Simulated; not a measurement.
Calculated with an electronic-structure code (gas phase, PBE0-D4/def2-TZVP geometries, no zero-point term in ΔE). CBS: MP2 limit from def2 TZ/QZ plus the TZ coupled-cluster correction, frozen cores. DFT in def2-TZVPP. B3LYP here is the variant with VWN-RPA as its local correlation; programs differ in this. Each species was taken in one conformer, which may not be the lowest.

`[BH2][AlH][CH2][SiH3]` + `COCBC=N` → `N=[CH][AlH][CH2][SiH3]` + `BBCOC`  (redistribution)

Question: Is it downhill or uphill in electronic energy at CCSD(T)/CBS, and by how much? (An estimate is asked.)

Answer: The calculation gave: Downhill: ΔE = -0.07 eV.

Question: What do these levels give: B3LYP-D4, B2PLYP, PBE0, B3LYP, MP2/def2-TZVPP, SCS-MP2/def2-QZVPP? (Best estimate.)

Answer: the program gave: B3LYP-D4 -0.13, B2PLYP -0.12, PBE0 -0.12, B3LYP -0.14, MP2/def2-TZVPP -0.08, SCS-MP2/def2-QZVPP -0.07 eV.

Largest T1 diagnostic among the species: 0.012.

In def2-TZVPP, CCSD(T) changes the Hartree–Fock value by −0.05 eV (the triples alone add −0.01 eV) and MP2 changes it by −0.09 eV. From PBE to PBE0 (25 % exact exchange), in def2-TZVPP and without D4, ΔE moves by +0.05 eV.

Wall times of runs on species here (12 to 14 atoms): PBE0-D4/def2-TZVPP single point (4 runs), 2.2 to 4.4 s each; CCSD(T)/def2-TZVPP single point (4 runs), 2.1 to 9.5 min each. They ran on 2 to 4 threads of various Arm Neoverse and Intel Xeon processors. The hosts were shared with other jobs. The program was a development build.
